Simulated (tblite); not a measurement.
Species: C3H12ClNSi2.
Atom-mapped SMILES: `[CH3:1][N:2]([CH3:3])[SiH2:4][CH2:5][SiH2:6][Cl:7]` (hydrogens: H8, H9, H10 on C1; H11, H12, H13 on C3; H14, H15 on Si4; H16, H17 on C5; H18, H19 on Si6)

Structure optimised with GFN2-xTB, isolated species.

Q: What internal coordinates does the optimisation give?

A: 
```tsv
bond	length (Å)	order
C1–N2, N2–C3	1.441	single
N2–Si4	1.720	single
Si4–C5	1.900	single
C5–Si6	1.889	single
Si6–Cl7	2.014	single
C1–H8 and 3 like bonds	1.090	single
C1–H9, C3–H13	1.097	single
Si4–H14	1.479	single
Si4–H15	1.464	single
C5–H16, C5–H17	1.089	single
Si6–H18, Si6–H19	1.463	single
```

Bonds in one row agree within 0.01 Å and their mean is given. Orders are formal, as drawn. A selection of angles:
```tsv
angle	degrees
N2–C1–H8	109.9
N2–C1–H9	111.7
H8–C1–H9	108.1
H8–C1–H10	108.9
C1–N2–C3	111.8
C1–N2–Si4	119.7
C3–N2–Si4	123.1
N2–Si4–C5	108.4
N2–Si4–H14	115.5
N2–Si4–H15	104.4
C5–Si4–H14	107.2
C5–Si4–H15	112.1
H14–Si4–H15	109.3
Si4–C5–Si6	113.7
Si4–C5–H16	109.3
Si6–C5–H16	109.5
Si6–C5–H17	107.9
H16–C5–H17	106.5
C5–Si6–Cl7	109.7
C5–Si6–H18	111.6
Cl7–Si6–H18	107.4
H18–Si6–H19	110.0
```

Torsions: C1–N2–Si4–C5 167° (antiperiplanar); N2–Si4–C5–Si6 -170° (antiperiplanar); Si4–C5–Si6–Cl7 66° (synclinal). The mirror-image conformer, all signs reversed, is as good.

Si6 (chlorine-bound silicon) is tetrahedral (angles from 107.2° to 111.6°). Si4 (SiH2 silicon) is distorted tetrahedral (angles from 104.4° to 115.5°). N2 (silicon-bound nitrogen) has angles 123.1°, 119.7° and 111.8°, sum 354.7°, 0.20 Å off the plane of its three neighbours. Of the pairs four or more bonds apart, C5···H11 is among the closest relative to their van der Waals radii: 2.73 Å, 94 % of the sum of Bondi's values.

Point group: C1 (no symmetry element, even within 0.4 Å). Its GFN2-xTB frequencies are all real (lowest 29 cm⁻¹). One conformer, not necessarily the lowest. 3 starts were optimised and ended at 0.00, 0.56 and 0.60 kcal/mol (GFN2-xTB); the lowest of these is shown.

All values are computed, not measured.

Wall times with 19 atoms in the input: GFN2-xTB harmonic vibrations run, 0.77 s; GFN2-xTB geometry optimisation, 1.1 s. They ran on one thread of Arm Neoverse V2. The times give a sense of scale, and aren't a controlled comparison. The hosts were shared, so the times are rough.
